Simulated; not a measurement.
BH6NSiTe (`B[Te][SiH2]N`). Charge 0, multiplicity 1. Te: def2 effective core potential.

Z-matrix (Å, degrees):
```
Si
Te 1 2.540
N 1 1.711 2 116.2
H 1 1.483 2 106.3 3 120.9
H 1 1.483 2 106.5 3 -120.9
B 2 2.101 1 97.1 3 1.6
H 3 1.008 1 118.9 2 -69.9
H 3 1.008 1 119.0 2 69.3
H 6 1.192 2 120.8 1 -0.0
H 6 1.192 2 116.8 1 -180.0
```

(1) List the harmonic frequencies (cm⁻¹, unscaled) at PBE0-D4/def2-TZVP. (An estimate is asked.)

## Answers

(1) The calculation gave: 20i, 152, 198, 202, 320, 355, 475, 498, 605, 689, 707, 847, 861, 877, 917, 930, 1145, 1586, 2230, 2241, 2602, 2713, 3593, 3683.

Wall times of runs on this molecule (10 atoms): PBE0-D4/def2-TZVP relaxation, 25 s; PBE0-D4/def2-TZVP vibrational analysis, 2.3 min. They ran on 4 threads of Arm Neoverse V1. The hosts were shared, and the program was a development build.
